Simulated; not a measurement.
Final energies of H2Sn ([SnH2]) in kcal/mol relative to the state "singlet", each level at its own relaxed geometry (unnamed code in def2-TZVP with def2 ECPs; open shells unrestricted; singlets unrestricted at PBE, unrestricted at r2SCAN, unrestricted at B3LYP (VWN5), unrestricted at PBE0). An optimiser finds the nearest stationary point, so a lower structure may exist.

The multiplicity alone is fixed; the levels may sit in different spatial states of the open shells. CCSD(T) was run as well and is left out as doubtful (T1 = 0.043).

The structure taken as zero, at PBE0/def2-TZVP with def2 ECPs:

```xyz
3

Sn     0.0155     0.8315    -0.0011
H     -1.2663    -0.3923     0.0001
H      1.2509    -0.4391     0.0011
```
Charge 0, spin multiplicity 1.

```tsv
state	ends at PBE0 as	PBE	r2SCAN	B3LYP (VWN5)	PBE0
singlet	bonds of the start (C2v)	0.0	0.0	0.0	0.0
triplet	bonds of the start (C2v)	27.7	23.0	30.2	25.6
```

Spin–orbit coupling is left out, which matters for heavy atoms.
